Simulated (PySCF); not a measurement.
An unknown gives this computed stick spectrum. Computed with PySCF, TDDFT PBE0/def2-SVPD, vertical, gas phase, core orbitals frozen in the response. Geometries: GFN2-xTB, one conformer each.

```json
{"state": "S1", "E (eV)": "5.64", "f": "0.016"}
{"state": "S2", "E (eV)": "5.90", "f": "0.105"}
{"state": "S3", "E (eV)": "6.10", "f": "0.029"}
{"state": "S4", "E (eV)": "6.41", "f": "0.170"}
{"state": "S5", "E (eV)": "6.62", "f": "0.040"}
{"state": "S6", "E (eV)": "6.69", "f": "0.0027"}
{"state": "S7", "E (eV)": "6.82", "f": "0.069"}
{"state": "S8", "E (eV)": "6.91", "f": "0.044"}
```

**Question.** Which structure fits?
A. `CC(C)(C)O[SiH3]`
B. `CC1=PC=PC=P1`
C. `CPc1ccoc1`

**Answer.** C. Its S1 lies at 5.64 eV; the nearest of the others has S1 at 6.97 eV. S1 is HOMO→LUMO (80%), HOMO→LUMO+1 (11%). Löwdin shares by element: HOMO carbon 49% or more, phosphorus 27% (atoms not listed hold the other 23%); LUMO carbon 52% or more, oxygen 18% (atoms not listed hold the other 30%). At the same level the other candidates give, for their lowest levels:
- `Cc1pcpcp1`: 3.59 eV (f 0.000); 3.60 eV (f 0.013); 3.71 eV (f 0.001); 3.74 eV (f 0.005); 3.80 eV (f 0.011); T1 2.64 eV; HOMO -7.33, LUMO -2.49 eV
- `CC(C)(C)O[SiH3]`: 6.97 eV (f 0.003); 7.36 eV (f 0.024); 7.66 eV (f 0.002); 8.03 eV (f 0.002); 8.10 eV (f 0.000); T1 6.70 eV; HOMO -7.97, LUMO 0.32 eV

Conformer computed: `[CH3:1][PH:2][c:3]1[cH:4][cH:5][o:6][cH:7]1`: C1–P2–C3–C4 -72°.
Triplets come from the Tamm–Dancoff approximation.

Time and hardware: 3 timed runs behind this (TDDFT PBE0/def2-SVPD; inputs of 12 to 18 atoms) took 45 to 85 s of wall time each, on one thread of Arm Neoverse V1 (where recorded). Some hosts were shared with other jobs.
